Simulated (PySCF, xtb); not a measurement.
C₂H₆ClFSi₂, SMILES F[C@H]1C[SiH2][Si@H]1Cl.

Harmonic wavenumbers (cm⁻¹) from GFN2-xTB (xtb) at its own minimum, in rising order: 30, 95, 106, 308, 333, 355, 405, 434, 476, 502, 528, 601, 631, 665, 724, 735, 789, 969, 1027, 1089, 1186, 1227, 1296, 1469, 2191, 2214, 2226, 2912, 2993, 3008.

Problem. What does PBE-D3(BJ)/def2-SVP in PySCF give at its own minimum? (The exact figures need the calculation; the answer reports its results.)

Solution. 88, 95, 141, 297, 354, 381, 409, 463, 503, 543, 597, 624, 663, 691, 741, 814, 893, 959, 1019, 1049, 1110, 1196, 1297, 1377, 2157, 2163, 2187, 2905, 2986, 3057. Paired by order, the mean absolute difference is 35 cm⁻¹ and the zero-point energies are 45.1 and 45.4 kcal/mol.
